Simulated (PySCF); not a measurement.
# How the electrostatic solvation energy scales with the dielectric constant

System: H₂B, charge +1, singlet, at a GFN2-xTB geometry (a state made from the parent by changing its charge). Level: PBE/def2-SVPD (PySCF). Sums are taken with unrounded values, so a last digit can differ.

IEF-PCM at a fixed geometry gives E(solvent) - E(gas) = -70.22 kcal/mol in methanol (ε = 32.613). Other solvents: 2-propanol (ε = 19.264), dichloromethane (ε = 8.93), tetrahydrofuran (ε = 7.4257).

Problem. Estimate the other solvents by scaling with f(ε) = 1 - 1/ε (Born, for a charge).

Solution. f = 0.9693 for methanol; each estimate is -70.22 × f(ε)/0.9693.
| solvent | f(ε) | estimate (kcal/mol) | IEF-PCM run (kcal/mol) |
|---|---|---|---|
| 2-propanol | 0.9481 | -68.68 | -68.69 |
| dichloromethane | 0.8880 | -64.33 | -64.35 |
| tetrahydrofuran | 0.8653 | -62.69 | -62.71 |
A sphere with this energy has the Born radius q²f/(2|ΔE|) = 2.29 Å. Cavity and dispersion terms are in neither column.
